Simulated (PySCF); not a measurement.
HP₂, charge +1, singlet, at a GFN2-xTB geometry.

Input for PySCF:
```python
from pyscf import gto, scf, dft, tdscf

mol = gto.Mole()
mol.atom = '''
    P    -0.000000   -0.000000   -1.025967
    P     0.000000    0.000000    0.875030
    H     0.000000    0.000000    2.264069
'''
mol.basis = 'def2-svpd'
mol.charge = 1
mol.spin = 0
mol.verbose = 4
mol.build()

mf = dft.RKS(mol)
mf.xc = 'pbe'
mf.kernel()
td = mf.TDA()
td.nstates = 5
td.kernel()
td.analyze()
```

Problem. What is the computed number of basis functions (PBE/def2-SVPD, TDA (PySCF))?

Solution. 56

Problem. What is the computed HOMO energy (PBE/def2-SVPD, TDA)?

Solution. -14.02 eV

Problem. Predict the HOMO-LUMO gap from PBE/def2-SVPD, TDA.

Solution. 3.70 eV

Problem. Give the total energy at the level PBE/def2-SVPD, TDA.

Solution. -682.4083 Eh
